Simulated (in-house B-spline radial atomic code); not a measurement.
## PBE hybrid excitations of Ra

Method: PBE hybrid with 0.4 exact exchange. Computed with an all-electron radial atomic-structure program (B-spline basis): linear response of the closed shell [Rn] 7s2 with the functional's adiabatic kernel; scalar-relativistic (spin-free one-electron X2C), finite nucleus, no spin-orbit coupling, no double excitations, S, P, D and F terms only; shells from n = 5 respond.

Spin-orbit coupling is strong here, so these LS terms don't match observed levels.

Command:
```bash
python run_td.py task.json out
```
Settings (radii: box in bohr, nucleus in fm):
```
Z                        88
electrons                88
configuration            [Rn] 7s2
hamiltonian              x2c
method                   pbeh
box_radius               75
exact_exchange_fraction  0.4
rms_radius               5.7211
intervals                76
```

Cost of the run: 1.6 s on 1 thread of Intel(R) Xeon(R) 6975P-C (Granite Rapids), on a shared host.

The lowest states, in the order of their Tamm-Dancoff energies; the method's threshold (minus the highest occupied level) is 4.032 eV. Labels give the largest channel, * marks a mixed state, and oscillator strengths are full-response dipole values. Measured ¹D terms are left out, since they can mix with doubly excited terms. Semilocal kernels can invert the small singlet-triplet splittings of Rydberg terms. Energies in eV:

```
     state  full response  Tamm-Dancoff  oscillator strength  measured (J-weighted term)
7s → 6d 3D          1.370         1.464                    -                       1.769
7s → 7p 3P          1.562         1.672                    -                       1.908
7s → 6d 1D              ?             ?                    -                           -
7s → 7p 1P          2.529         2.620                 2.09                       2.568
7s → 8s 3S          3.142         3.147                    -                       3.317
7s → 8s 1S              ?             ?                    -                           -
7s → 8p 3P          3.590         3.594                    -                       3.928
7s → 8p 1P          3.654         3.665               0.0783                           -
7s → 7d 3D          3.685         3.687                    -                           -
7s → 7d 1D          3.685         3.688                    -                           -
```

Q: Where does 7s → 8s 1S lie?

A: At 3.299 eV in full response, 3.307 eV in Tamm-Dancoff.

Q: Where does 7s → 6d 1D lie?

A: At 2.064 eV in full response, 2.091 eV in Tamm-Dancoff.

Q: How large is the singlet-triplet splitting of 7s → 6d (D terms) in Tamm-Dancoff?

A: 0.627 eV, from the unrounded values.

Q: What polarisabilities and dispersion coefficient does the method give?

A: Dipole 264.1 bohr³, quadrupole 8092 bohr⁵, C6 5426 hartree·bohr⁶ for two such species. Recommended dipole value: 246 ± 4 bohr³ (Schwerdtfeger and Nagle, table of static dipole polarizabilities (2023 update)), which includes relativity and correlation.
